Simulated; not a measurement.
**Energy profile**

The step: CH₅BFN ([CH3][B]([NH2])[F]) → CH₄BN ([CH3][B][NH]) + HF; bonds formed: F2–H4; bonds broken: B1–F2, N3–H4 (atoms numbered as in the saddle structure below).

B1  (0.038, -0.291, -0.026)
F2  (0.195, -0.123, 1.840)
N3  (0.228, -1.574, 0.111)
H4  (0.294, -1.111, 1.453)
C5  (-0.211, 1.103, -0.612)
H6  (0.278, -2.367, -0.496)
H7  (0.615, 1.775, -0.372)
H8  (-1.124, 1.537, -0.200)
H9  (-0.311, 1.050, -1.699)
(Å)

Electronic energies by CCSD(T) at an estimated basis limit (MP2 extrapolated from triple and quadruple zeta, plus CCSD(T) − MP2 in triple zeta), on PBE0-D4/def2-TZVP structures; CH$_{5}$BFN, singlet; no counterpoise correction. Basis: def2-TZVPP and def2-QZVPP; cores frozen in the correlated methods. Extrapolation: Hartree–Fock as exp(−7.88 √X), correlation as X^−2.97.

Problem. Give the profile in eV, counted from the start structure. (To be estimated.)

Solution. The calculation gives:
| point | eV |
| --- | --- |
| start structure | 0.000 |
| saddle | 3.173 |
| end structure | 2.461 |
| separated: CH$_{4}$BN (linked as [CH3][B][NH]; B1, N3, C5, H6, H7, H8, H9; singlet) + HF (F2, H4; singlet) | 2.760 |

The T1 diagnostic stays at or below 0.015.

For scale, one of the runs: CCSD(T)/def2-TZVPP, 194 basis functions, launched by `dft run in.yaml --threads 2 --pin off --events-out ev --progress --plain --max-ram 4352MiB`. Hardware: 2 CPU threads of an Arm Neoverse V1, shared host. Wall time 69 s; peak host memory 2.4 GiB.
